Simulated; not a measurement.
The numbers below are computed, except where a source is named.
Polarisability of the rutherfordium ion Rf2+, [Rn] 5f14 7s2, at imaginary frequency. Code: a radial shooting solver on a logarithmic mesh with Libxc functionals. Model: scalar-relativistic Kohn-Sham, exchange-only LDA, spin-unpolarised, spherical densities, finite nucleus; Fermi nuclear charge, rms radius 5.95 fm (estimated from 0.836 A^(1/3) + 0.57 fm). Response by self-consistent Sternheimer equations with the Hartree and adiabatic exchange-only LDA kernel, the relativistic mass of each level held fixed and spin-orbit coupling left out.

w (hartree),alpha1(iw) (bohr^3),alpha2(iw) (bohr^5)
0.00266,28.02,383.4
0.0143,27.97,378.4
0.0360,27.71,353.5
0.0697,26.90,296.8
0.118,25.06,225.1
0.186,21.83,165.5
0.280,17.44,122.8
0.413,12.84,89.76
0.605,8.959,61.85
0.892,6.090,39.18
1.35,4.022,22.67
2.12,2.476,11.84
3.59,1.322,5.297
6.94,0.5340,1.792
17.5,0.1222,0.3435

Static values: alpha1 = 28.02 bohr^3 (4.152 angstrom^3; uncoupled 49.33), alpha2 = 383.5 bohr^5, alpha3 = 2193 bohr^7. C6 = 243.4, C8 = 10430, triple-dipole C9 = 4617 atomic units. One-pole (London) frequency 4 C6 / (3 alpha1^2) = 0.413 hartree, against 0.717 for minus the highest occupied eigenvalue.

Run time: the calculation behind this needed 1 s on one thread (processor not recorded).
